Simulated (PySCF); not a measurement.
## Checking a proposed structure

A compound C3H9BO gives the data below (simulated from a calculation) and was assigned the structure `CCB(C)O`.

$^{13}$C{$^{1}$H} NMR (computed): δ 53.4 (CH3), 13.1 (CH2), 11.0 (CH3).

$^{1}$H NMR (600 MHz, computed): δ 5.34 (br, 1H), 3.60 (s, 3H), 1.11 (t, J = 8.9 Hz, 3H), 0.59 (q, J = 8.9 Hz, 2H).

Calculated, not measured (PySCF 2.14): coordinates at the PBE0-D3(BJ)/def2-SVP level, shielding tensors at PBE0/pcSseg-1 (GIAO), spin–spin couplings from B3LYP/pcJ-1 (spin–dipole term only in couplings to heteroatoms). No relativistic terms, one conformer, rapidly exchanging positions averaged, gas phase.

Referencing at the same level of theory: TMS for $^{1}$H and $^{13}$C.

**Question.** Compare with the shifts computed for the proposed structure, pairing carbons in order of shift.

**Answer.** Atoms are numbered as in `[CH3:1][CH2:2][B:3]([CH3:4])[OH:5]`; H(Xn) means a hydrogen on atom n.

| atom | computed for proposal | given list | difference |
| --- | --- | --- | --- |
| C2 | 15.3 | 53.4 | -38.1 |
| C1 | 11.1 | 13.1 | -2.0 |
| C4 | 5.8 | 11.0 | -5.2 |

The rms difference is 22.2 ppm and the largest -38.1 ppm at C2 (sp3 CH2 bonded to B). The carbon types in order of shift don't match either: CH2, CH3, CH3 for the proposal against CH3, CH2, CH3 in the data. The proposal doesn't fit.

**Question.** Which isomer fits?

**Answer.** `CCBOC`.

δC 53.4: methyl carbon bonded to O; deshielded by the electronegative neighbour. δC 13.1: sp3 CH2 bonded to B. δC 11.0: methyl carbon; aliphatic region, no heteroatom directly attached. δH 3.60: hydrogen on a methyl carbon bonded to O; its carbon carries O, an electronegative neighbour. The protons at 1.11 and 0.59 share a coupling of 8.9 Hz (vicinal).

The shifts were computed for this structure.

Hydrogens on boron are broadened and split by $^{11}$B (spin 3/2, 80 %) and 10B (spin 3). A carbon bonded to boron is broadened by the quadrupolar boron nucleus and is often missing from a measured spectrum. Multiplet labels drop couplings under 1 Hz and merge nearly equal ones. Unscaled 3J(H,H) at this level run about 10 % above measured values. Shifts are as computed. Against solution values, carbons near 30 ppm lie about +2 ppm off and those near 130 ppm about +5 ppm. Of 1313 compounds with measured shifts, 239 miss one by over three times the rms of a fit or turn the order of signals round; such compounds aren't used in these exercises. Vicinal couplings across rotatable single bonds and in flexible rings belong to the one computed conformer; a conformer average would change them.

Wall-clock times with 14 atoms in the input: PBE0/pcSseg-1 NMR shielding (2 runs), 9.6 to 11 s each; B3LYP/pcJ-1 indirect spin-spin coupling, 26 s. They ran on one thread of Arm Neoverse V1 or Arm Neoverse V2. Each time covers all that its run computed. The hosts were shared with other jobs.
